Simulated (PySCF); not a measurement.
19F chemical shifts

[PySCF 2.14.0 with density-fitted response routines: σ from GIAO-PBE0/pcSseg-1; geometry: GFN2-xTB; fast rotation and ring inversion assumed for equivalent nuclei; no solvent; single conformer; no relativistic terms]

Shieldings were converted by a linear fit to measured shifts: 19F (scatter 6.0 ppm rms, 7.0 ppm with the 5 outliers that the fit left out vs CFCl3, solution or neat liquid, with a term for F on sp3 carbon). Occasional misses reach two or three times the rms, and more in compound classes unlike the fitted ones.

Q: Give the 19F shifts of `FC(F)[SiH2][C@@H]([SiH3])[SiH2]P`, `CO[C@@H](F)CC(F)(F)F`, `COC[C@H](F)C(F)(F)F`.

A: 
| compound | environment | δ (ppm) |
| --- | --- | --- |
| [F:1][CH:2]([F:3])[SiH2:4][C@@H:5]([SiH3:6])[SiH2:7][PH2:8] | F1: fluorine of a CF2 group | -124.3 |
| [F:1][CH:2]([F:3])[SiH2:4][C@@H:5]([SiH3:6])[SiH2:7][PH2:8] | F3: fluorine of a CF2 group | -131.6 |
| [CH3:1][O:2][C@@H:3]([F:4])[CH2:5][C:6]([F:7])([F:8])[F:9] | F7/8/9: fluorine of a CF3 group (×3) | -67.1 |
| [CH3:1][O:2][C@@H:3]([F:4])[CH2:5][C:6]([F:7])([F:8])[F:9] | F4: fluorine on an sp3 carbon | -129.4 |
| [CH3:1][O:2][CH2:3][C@H:4]([F:5])[C:6]([F:7])([F:8])[F:9] | F7/8/9: fluorine of a CF3 group (×3) | -79.5 |
| [CH3:1][O:2][CH2:3][C@H:4]([F:5])[C:6]([F:7])([F:8])[F:9] | F5: fluorine on an sp3 carbon | -200.1 |

Q: Order these by 19F shift, lowest first.
A. C/C(F)=C(/C)C(=O)Cl
B. Oc1ccccc1F
C. F[C@@H]1C=C(Cl)COC1

A: C (-164.2 ppm, fluorine on an sp3 carbon), B (-153.8 ppm, aryl fluorine), A (-47.1 ppm, vinylic fluorine).

Timing: 6 timed runs behind this (PBE0/pcSseg-1 NMR shielding; inputs of 13 to 19 atoms) took 17 to 89 s of wall time each (median 25 s), on one thread of various Arm Neoverse and Intel Xeon processors (where recorded). Some hosts were shared with other jobs, which can slow a run.
